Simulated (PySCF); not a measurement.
Species: `C#C[Si@@H](C=C)[CH2][GeH3]`. The columns A, B, C and D hold Mulliken, IAO, Hirshfeld and ESP-fitted charges (e) of one PBE0/pcSseg-1 density (PySCF), in a shuffled order. Coordinates in Å (PBE0-D3(BJ)/def2-SVP); the density's dipole moment is (-0.52, -0.37, -0.80) D.

| atom | x | y | z | A | B | C | D |
| --- | --- | --- | --- | --- | --- | --- | --- |
| C1 | 0.456 | 3.069 | -0.090 | -0.219 | -0.304 | -0.187 | -0.086 |
| C2 | 0.058 | 1.986 | 0.296 | -0.183 | -0.245 | -0.335 | -0.156 |
| Si3 | -0.518 | 0.325 | 0.847 | +0.933 | +0.696 | +0.934 | +0.364 |
| C4 | -2.268 | 0.057 | 0.242 | -0.488 | -0.413 | -0.421 | -0.137 |
| C5 | -2.654 | -0.998 | -0.484 | -0.176 | -0.243 | -0.268 | -0.079 |
| C6 | 0.653 | -0.984 | 0.198 | -0.850 | -0.422 | -0.794 | -0.238 |
| Ge7 | 2.534 | -0.724 | 0.689 | +0.223 | +0.196 | +0.482 | +0.303 |
| H8 | 0.815 | 4.027 | -0.424 | +0.084 | +0.292 | +0.201 | +0.100 |
| H9 | -0.499 | 0.332 | 2.343 | -0.064 | -0.144 | -0.125 | -0.079 |
| H10 | -3.023 | 0.808 | 0.509 | +0.139 | +0.191 | +0.155 | +0.046 |
| H11 | -3.690 | -1.129 | -0.814 | +0.128 | +0.155 | +0.149 | +0.049 |
| H12 | -1.951 | -1.782 | -0.787 | +0.125 | +0.114 | +0.139 | +0.044 |
| H13 | 0.597 | -1.007 | -0.904 | +0.180 | +0.151 | +0.162 | +0.043 |
| H14 | 0.332 | -1.972 | 0.568 | +0.177 | +0.132 | +0.161 | +0.043 |
| H15 | 2.664 | -0.558 | 2.214 | -0.004 | -0.053 | -0.087 | -0.072 |
| H16 | 3.354 | -1.954 | 0.253 | -0.009 | -0.061 | -0.086 | -0.075 |
| H17 | 3.095 | 0.527 | -0.008 | +0.005 | -0.041 | -0.080 | -0.071 |

Question: Which column most likely holds the ESP-fitted charges?

Answer: B. Σ q r misses the density's dipole by 0.03 D (B), 0.80 D (D), 1.67 D (C), 2.86 D (A). Charges fitted to the outside potential are the only set here that is tied to the molecule's multipoles.

Question: And the Hirshfeld charges?

Answer: D. The mean sizes are 0.117 e (D), 0.227 e (B), 0.235 e (A), 0.280 e (C), and Hirshfeld charges are commonly the smallest of these schemes.

As computed, A = Mulliken, B = ESP-fitted, C = IAO, D = Hirshfeld. Hydrogens on carbon: Mulliken +0.08 to +0.18, ESP-fitted +0.11 to +0.29, IAO +0.14 to +0.20, Hirshfeld +0.04 to +0.10 e.

The Mulliken scheme gives each basis function's population to the atom it is centred on and halves the overlap population of two atoms between them. The IAO scheme projects the occupied orbitals on a minimal set of polarised atomic orbitals and counts the electrons in each atom's part of it.

Isolated species at its PBE0-D3(BJ)/def2-SVP geometry (one conformer only). The calculation is non-relativistic, for germanium too.

The values belong to the conformer `[CH:1]#[C:2][Si@@H:3]([CH:4]=[CH2:5])[CH2:6][GeH3:7]`: C2–Si3–C4–C5 126°, C2–Si3–C6–Ge7 56°.

Time and hardware: the PBE0/pcSseg-1 NMR shielding run behind this (17 atoms in its input) took 60 s (wall time) on one thread of Arm Neoverse V1, with a peak memory of 1.1 GiB. The host was shared with other jobs, which can slow a run.
